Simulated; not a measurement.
Ideal-gas functions of `[Cl][GeH]1[CH2][O]1` at 298.15 K and 1 bar, from a frequency run at PBE0-D4/def2-TZVP.

Molar mass 139.1 g/mol, point group C1 (symmetry number 1), electronic degeneracy 1, moments of inertia 53.178, 204.241, 223.159 u Å². Harmonic wavenumbers (cm⁻¹, unscaled): 163, 189, 407, 462, 632, 657, 704, 784, 1020, 1122, 1133, 1473, 2220, 3079, 3166.

Use S(trans) = R[1.5 ln M + 2.5 ln T − 1.1517]; rotational temperatures θ = 24.2544 K / I; S(rot) = R[ln(√π/σ · √(T³/θAθBθC)) + 1.5]; for each mode x = 1.438777 ν̃/T, S = R[x/(eˣ − 1) − ln(1 − e⁻ˣ)] and H = RT x/(eˣ − 1); 1 cm⁻¹ = 0.0119627 kJ/mol; R = 8.31446 J/(mol·K).

Problem. By hand: the entropy, in J/(mol·K).

Solution. Translation 170.4. Rotation: θ = 0.4561, 0.1188, 0.1087 K, giving 109.6. Vibration, mode by mode: 10.52, 9.36, 3.92, 3.18, 1.66, 1.51, 1.26, 0.92, 0.36, 0.24, 0.23, 0.06, 0.00, 0.00, 0.00, in all 33.2. Electronic 0.0. Sum 313.2 J/(mol·K).

Problem. By hand: H − E and G − E in kJ/mol, counted from the electronic energy.

Solution. Zero-point energy ½ × 17211 × 0.0119627 = 102.9; thermal vibration 6.1; translation, rotation and pV give 4 RT = 9.9. H − E = 118.9 kJ/mol, and G − E = 118.9 − 298.15 × 313.2/1000 = 25.5 kJ/mol.

Vibration gives 11 % of the entropy. The sum counts one conformer and one mirror image; others add a mixing term.

Wall times of runs on this molecule (7 atoms): PBE0-D4/def2-TZVP relaxation, 14 s; PBE0-D4/def2-TZVP vibrational analysis, 51 s. They ran on 2 threads of AMD EPYC 9R45. The hosts were shared with other jobs. The program was a development build.
